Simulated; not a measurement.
Consider the substitution at a C–O bond: `CO[SiH](S)Cl` + `[OH][SnH]([Cl])[Cl]` → `C[O][SnH]([Cl])[Cl]` + `O[SiH](S)Cl`.

Calculated with an electronic-structure code (gas phase, PBE0-D4/def2-TZVP geometries, no zero-point term in ΔE). CCSD(T)/CBS adds triple-zeta CCSD(T) − MP2 to the extrapolated MP2 energy (def2 sets, frozen cores). Functionals use def2-TZVPP. Elements past krypton have def2 core potentials. For Sn outer-core shells are correlated without core-valence functions, which leaves a few kJ/mol of doubt a bond. Each species was taken in one conformer, which may not be the lowest.

(1) Is it downhill or uphill in electronic energy at CCSD(T)/CBS, and by how much? (An estimate is asked.)

(2) What do these levels give: LDA (SPW92), PBE-D4, B2PLYP, HF/def2-TZVPP, HF/def2-QZVPP, SCS-MP2/def2-QZVPP? (An estimate is asked.)

Largest T1 diagnostic among the species: 0.013.

Results:

(1) The calculation gave: Downhill: ΔE = -0.7 kcal/mol.

(2) Computed: LDA (SPW92) -0.5, PBE-D4 -0.5, B2PLYP -0.2, HF/def2-TZVPP 0.4, HF/def2-QZVPP 0.4, SCS-MP2/def2-QZVPP -0.4 kcal/mol.

Leaving LDA and LC-ωPBE aside and taking each functional with its dispersion term where it has one, the values, not all of them listed here, spread over 0.5 kcal/mol, from PBE-D4 to CAM-B3LYP-D4.

Wall-clock times of runs on species here (6 to 10 atoms): LC-wPBE/def2-TZVPP single point (3 runs), 3.2 to 5.5 s each on 2 threads; PBE0-D4/def2-TZVP vibrational analysis (3 runs), 1.8 to 3.1 min each on 2 to 4 threads, plus one NVIDIA H100 GPU for one of the runs. They ran on AMD EPYC 7R13 or Arm Neoverse V1 (where recorded). Some hosts and some GPUs were shared with other jobs. The program was a development build.
